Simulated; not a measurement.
The numbers below are computed, except where a source is named.
Species: neutral radon. Configuration: [Rn]. Level of theory: scalar-relativistic Kohn-Sham, LDA (Slater exchange, Perdew-Wang correlation), spin-polarised, spherical densities, finite nucleus; Fermi nuclear charge, rms radius 5.6915 fm (a radial shooting solver on a logarithmic mesh with Libxc functionals).

X-ray form factor f0, the Fourier transform of the density (f0(0) = 86):

sin(theta)/lambda (1/angstrom),f0 (electrons)
0.05,84.653
0.1,81.184
0.15,76.757
0.2,72.274
0.25,68.114
0.3,64.325
0.4,57.603
0.5,51.730
0.6,46.619
0.8,38.479
1,32.325
1.25,26.269
1.5,21.629
2,16.061

Timing: the calculation behind this took 0.33 s of wall time on one thread (processor not recorded).
